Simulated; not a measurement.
# Which is lower?

The two ends of one reaction step of C$_{4}$H$_{12}$Cl$_{2}$N$_{2}$Zr, singlet (PBE0-D4/def2-TZVP).

A:

| atom | x (Å) | y (Å) | z (Å) |
| --- | --- | --- | --- |
| Zr1 | -0.7750 | -0.6458 | -0.4213 |
| N2 | -0.4954 | 1.4801 | 0.5422 |
| C3 | -1.7890 | 2.1283 | 0.8001 |
| C4 | 0.3525 | 1.4775 | 1.7407 |
| N5 | 0.6399 | -1.8057 | -1.1071 |
| C6 | 1.1892 | -2.9794 | -1.7111 |
| C7 | 1.4013 | -0.6722 | -0.7053 |
| H8 | -0.0085 | 1.9993 | -0.1831 |
| Cl9 | -2.0926 | 0.1792 | -2.2498 |
| Cl10 | -1.7522 | -1.5661 | 1.5734 |
| H11 | -2.3655 | 2.1774 | -0.1235 |
| H12 | -1.6549 | 3.1385 | 1.2003 |
| H13 | -2.3427 | 1.5342 | 1.5288 |
| H14 | 1.3233 | 1.0528 | 1.4917 |
| H15 | -0.1162 | 0.8572 | 2.5054 |
| H16 | 0.4803 | 2.4909 | 2.1356 |
| H17 | 1.7043 | -2.7362 | -2.6497 |
| H18 | 0.4015 | -3.7038 | -1.9323 |
| H19 | 1.9201 | -3.4605 | -1.0481 |
| H20 | 1.8827 | -0.1077 | -1.5160 |
| H21 | 2.0969 | -0.8380 | 0.1290 |

B:

```csv
atom,x (Å),y (Å),z (Å)
Zr1,-1.0372,-0.8050,0.0119
N2,-0.9804,1.0123,0.8446
C3,-1.6839,2.2229,0.4990
C4,-0.1214,1.1484,2.0002
N5,0.7441,-1.0200,-0.8752
C6,0.8861,-2.2924,-1.5486
C7,1.9160,-0.1910,-0.9661
H8,1.7580,0.7523,-0.4408
Cl9,-2.7345,-0.9404,-1.6464
Cl10,-1.1748,-2.4999,1.6852
H11,-2.3185,2.0631,-0.3752
H12,-0.9832,3.0361,0.2664
H13,-2.3239,2.5613,1.3249
H14,0.3872,0.2031,2.2261
H15,-0.6906,1.4298,2.8957
H16,0.6544,1.9084,1.8353
H17,1.0733,-2.1620,-2.6225
H18,-0.0278,-2.8949,-1.4549
H19,1.7046,-2.8865,-1.1214
H20,2.1601,0.0410,-2.0121
H21,2.7927,-0.6867,-0.5263
```

Basis: def2-TZVPP; cores frozen in the correlated methods. Core potentials replace the inner electrons of the atoms past krypton. B3LYP uses VWN-RPA correlation.

**Question.** Which structure is lower at CCSD(T), and by how much? (To be estimated.)

**Answer.** The calculation gives: B, by 0.866 eV (electronic energy, against the other). By their contacts, A is C₄H₁₂Cl₂N₂Zr ([CH3][N]1[CH2][Zr]1([Cl])([Cl])[NH]([CH3])[CH3]) and B is C₄H₁₂Cl₂N₂Zr ([CH3][N]([CH3])[Zr]([Cl])([Cl])[N]([CH3])[CH3]).

All methods give the same order:

| method | E(B) − E(A) (eV) |
| --- | --- |
| SPW92 | -0.846 |
| PBE-D4 | -0.921 |
| BLYP-D4 | -1.030 |
| r2SCAN-D4 | -0.957 |
| B97M-V | -0.973 |
| PBE0-D4 | -0.885 |
| B3LYP-D4 | -0.993 |
| r2SCAN0-D4 | -0.913 |
| BHLYP-D4 | -0.976 |
| CAM-B3LYP-D4 | -0.968 |
| wB97X-V | -0.907 |
| wB97M-V | -0.870 |
| B2PLYP | -0.947 |
| PBE-QIDH | -0.844 |
| RPA on PBE | -0.871 |
| HF | -1.056 |
| MP2 | -0.804 |
| CCSD | -0.880 |
| CCSD(T) | -0.866 |

T1 diagnostic: at most 0.016.

Labels in which every atom is bracketed show which atoms are joined, not bond orders.

For scale, one of the runs: CCSD(T)/def2-TZVPP, 494 basis functions (an equivalent command: `dft run in.yaml --threads 6 --backend cuda`). Hardware: 6 CPU threads and a share of one NVIDIA H100, shared host. Wall time 8.6 min; peak host memory 2.6 GiB.
